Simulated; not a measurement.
The lead ion Pb4+, 78 electrons, occupied as [Xe] 4f14 5d10.

All-electron calculation, Dirac Kohn-Sham, PBEsol, spin-unpolarised, spherical densities, point nucleus. Program: a radial shooting solver on a logarithmic mesh with Libxc functionals.

Energy parts (hartree):
part                       energy
total                 -20919.4330
kinetic                24358.0130
electron-nucleus      -52845.4137
Hartree                 7951.3752
exchange-correlation    -383.4074

Orbitals (lengths in bohr, moments of r in powers of bohr):
orbital  occ.  eigenvalue (hartree)      <r^2>
1s1/2       2             -3233.697  0.0003572
2s1/2       2             -579.1336   0.005364
2p1/2       2             -556.1945   0.003776
2p3/2       4             -475.7571   0.004958
3s1/2       2             -140.1554    0.03477
3p1/2       2             -129.8132    0.03160
3p3/2       4             -111.8678    0.03794
3d3/2       4             -94.88195    0.02893
3d5/2       6             -91.06292    0.03065
4s1/2       2             -32.89565     0.1667
4p1/2       2             -28.42304     0.1691
4p3/2       4             -24.02634     0.2005
4d3/2       4             -16.74566     0.2083
4d5/2       6             -15.92516     0.2192
4f5/2       6              -6.49694     0.2434
4f7/2       8              -6.31194     0.2502
5s1/2       2              -6.80169     0.8165
5p1/2       2              -5.27370     0.9360
5p3/2       4              -4.44710      1.130
5d3/2       4              -2.32587      1.758
5d5/2       6              -2.22541      1.870
6s1/2       0              -1.76249      4.532
6p1/2       0              -1.38914      5.839
6p3/2       0              -1.26691      6.861

The highest occupied level is 5d5/2 at -60.556 eV. Summed over all electrons, <r^2> = 33.98 bohr^2, which gives a Langevin (diamagnetic) susceptibility term of -26.9 x 10^-6 cm^3/mol. For comparison, the ionisation energy in NIST's Atomic Spectra Database is 68.8 eV (semi-empirical). In exact Kohn-Sham theory the highest level is minus the ionisation energy, but local and semilocal functionals leave it too shallow, through self-interaction and a potential that decays too fast; potentials with the right tail come closer.

The calculation behind this took 0.2 s of wall time on one thread (processor not recorded).
